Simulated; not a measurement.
Input (wB97M-V/def2-TZVPD):

Input:
```yaml
crystal:
  periodic: [false, false, false]
  atoms:
    - {symbol: F, position_ang: [-0.00000000, -0.00000000, -1.85692335]}
    - {symbol: S, position_ang: [0.00000000, 0.00000000, 0.00000000]}
    - {symbol: F, position_ang: [0.00000000, 0.00000000, 1.85692335]}
basis:
  gaussian:
    orbitals: def2-TZVPD
hamiltonian:
  xc: {name: wB97M-V}
total_charge: -1
magnetization: {spin_polarized: true, initial_magnetization: 1}
output: {forces: true}
```

End of the output:

```
integrals: 0.05 GiB planned
690 factors; their error is unknown
integrals: 0.09 GiB planned
162 factors; integrals over basis functions are off by at most 1.3e-4 eV
mean field: 0.68 GiB planned
mean field evaluation 1: about -16269.1880 eV, gradient 1.5e1 eV
mean field evaluation 2: about -16269.8347 eV, gradient 1.1e1 eV
mean field evaluation 4: about -16270.1621 eV, gradient 1.2e0 eV
mean field evaluation 8: about -16270.1798 eV, gradient 3.9e-2 eV
mean field evaluation 16: about -16270.2043 eV, gradient 5.6e-5 eV
mean field -16270.20431271 eV, -597.9189801514 hartree, gradient 5.5e-5 eV, S^2 0.753293; 0 other end points of the search recorded, 0 dependent functions left out
the calculation of the forces begins
reference -16270.20436894 eV, -597.9189822180 hartree; 18, 17 occupied and 108, 109 virtual orbitals, 690 factors
Total energy: -16270.20436894 eV, -597.9189822180 hartree
Atom 0 at    -0.000000    -0.000000    -1.856923 Å, force    -0.000000     0.000000     0.379032 eV/Å
Atom 1 at     0.000000     0.000000     0.000000 Å, force    -0.000000    -0.000000     0.000000 eV/Å
Atom 2 at     0.000000     0.000000     1.856923 Å, force     0.000000    -0.000000    -0.379032 eV/Å
Dipole moment:    -0.000000    -0.000000    -0.000000 e Å
```
